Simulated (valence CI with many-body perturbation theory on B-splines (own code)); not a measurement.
Which ion has this spectrum?

A relativistic CI+MBPT calculation for an atom or ion with 13 electrons gives these levels (eV):

| J | Parity | E | g |
| --- | --- | --- | --- |
| 1/2 | odd | 0.0 | 0.61 |
| 1/2 | even | 322.7 | 1.98 |
| 3/2 | odd | 2731.3 | 1.30 |
| 3/2 | even | 2997.0 | 1.56 |
| 5/2 | even | 3028.6 | 1.30 |
| 3/2 | even | 3051.5 | 0.96 |
| 1/2 | even | 3079.2 | 1.30 |
| 3/2 | even | 3133.7 | 0.84 |
| 3/2 | odd | 3341.9 | 0.58 |
| 5/2 | odd | 3376.5 | 0.98 |
| 3/2 | odd | 3381.0 | 1.16 |
| 1/2 | odd | 3427.9 | 0.41 |
| 3/2 | odd | 3453.9 | 1.24 |
| 5/2 | even | 3611.1 | 1.17 |

The energies are calculated, and their last digits are not significant.

**Question.** Which is it?
A. Ds97+
B. Nh100+
C. Mt96+
D. Bh94+

**Answer.** A. Ds97+, ground level (3s^2 3p1/2) J=1/2.

Time and hardware: a run of the calculation behind this took 82 s of wall time on one thread of Arm Neoverse V1. The host was shared with other jobs.
